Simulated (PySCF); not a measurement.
C4H8O2, SMILES C1COCCO1: 1,4-dioxane in its twist-boat conformation (D2, no centre of inversion), not the chair that the molecule normally takes. Atoms are numbered in the order given.

```xyz
14

C     -0.6731     1.1298    -0.3463
C      0.6731     1.1298     0.3463
O      1.4399     0.0000     0.0000
C      0.6731    -1.1298    -0.3463
C     -0.6731    -1.1298     0.3463
O     -1.4399     0.0000     0.0000
H     -1.2463     2.0266    -0.0612
H     -0.5191     1.1738    -1.4431
H      1.2463     2.0266     0.0612
H      0.5191     1.1738     1.4431
H      0.5191    -1.1738    -1.4431
H      1.2463    -2.0266    -0.0612
H     -1.2463    -2.0266     0.0612
H     -0.5191    -1.1738     1.4431
```
Charge 0, spin multiplicity 1.

The structure is a stationary point at PBE0-D3(BJ)/def2-SVP. Other conformers were not sampled.

Level of theory: PBE/def2-TZVP (PySCF).

ESP charges are fitted to the potential on shells at 1.4 to 2.0 van der Waals radii. Atomic charges (e):

```json
[
 {"atom": "C1", "Mulliken": "-0.06", "meta-Löwdin": "-0.03", "IAO": "-0.08", "ESP fit": "0.02", "Löwdin": "?"},
 {"atom": "C2", "Mulliken": "-0.06", "meta-Löwdin": "-0.03", "IAO": "-0.08", "ESP fit": "0.02", "Löwdin": "?"},
 {"atom": "O3", "Mulliken": "-0.24", "meta-Löwdin": "-0.38", "IAO": "-0.39", "ESP fit": "-0.34", "Löwdin": "?"},
 {"atom": "C4", "Mulliken": "-0.06", "meta-Löwdin": "-0.03", "IAO": "-0.08", "ESP fit": "0.02", "Löwdin": "?"},
 {"atom": "C5", "Mulliken": "-0.06", "meta-Löwdin": "-0.03", "IAO": "-0.08", "ESP fit": "0.02", "Löwdin": "?"},
 {"atom": "O6", "Mulliken": "-0.24", "meta-Löwdin": "-0.38", "IAO": "-0.39", "ESP fit": "-0.34", "Löwdin": "?"},
 {"atom": "H7", "Mulliken": "0.11", "meta-Löwdin": "0.12", "IAO": "0.15", "ESP fit": "0.07", "Löwdin": "?"},
 {"atom": "H8", "Mulliken": "0.08", "meta-Löwdin": "0.09", "IAO": "0.12", "ESP fit": "0.08", "Löwdin": "?"},
 {"atom": "H9", "Mulliken": "0.11", "meta-Löwdin": "0.12", "IAO": "0.15", "ESP fit": "0.07", "Löwdin": "?"},
 {"atom": "H10", "Mulliken": "0.08", "meta-Löwdin": "0.09", "IAO": "0.12", "ESP fit": "0.08", "Löwdin": "?"},
 {"atom": "H11", "Mulliken": "0.08", "meta-Löwdin": "0.09", "IAO": "0.12", "ESP fit": "0.08", "Löwdin": "?"},
 {"atom": "H12", "Mulliken": "0.11", "meta-Löwdin": "0.12", "IAO": "0.15", "ESP fit": "0.07", "Löwdin": "?"},
 {"atom": "H13", "Mulliken": "0.11", "meta-Löwdin": "0.12", "IAO": "0.15", "ESP fit": "0.07", "Löwdin": "?"},
 {"atom": "H14", "Mulliken": "0.08", "meta-Löwdin": "0.09", "IAO": "0.12", "ESP fit": "0.08", "Löwdin": "?"}
]
```

Q: Complete the blanks. (Estimate from the structure and the level; the computed values follow.)

A: 
- C1, Löwdin: -0.35
- C2, Löwdin: -0.35
- O3, Löwdin: 0.18
- C4, Löwdin: -0.35
- C5, Löwdin: -0.35
- O6, Löwdin: 0.18
- H7, Löwdin: 0.13
- H8, Löwdin: 0.12
- H9, Löwdin: 0.13
- H10, Löwdin: 0.12
- H11, Löwdin: 0.12
- H12, Löwdin: 0.13
- H13, Löwdin: 0.13
- H14, Löwdin: 0.12

Computed Mayer and Wiberg (Löwdin basis) orders of the bonds:
```csv
bond,Mayer,Wiberg
C1–C2,1.03,1.26
C2–O3,1.06,1.49
O3–C4,1.06,1.49
C4–C5,1.03,1.26
C1–O6,1.06,1.49
C5–O6,1.06,1.49
C1–H7,0.93,0.87
C1–H8,0.94,0.86
C2–H9,0.93,0.87
C2–H10,0.94,0.86
C4–H11,0.94,0.86
C4–H12,0.93,0.87
C5–H13,0.93,0.87
C5–H14,0.94,0.86
```
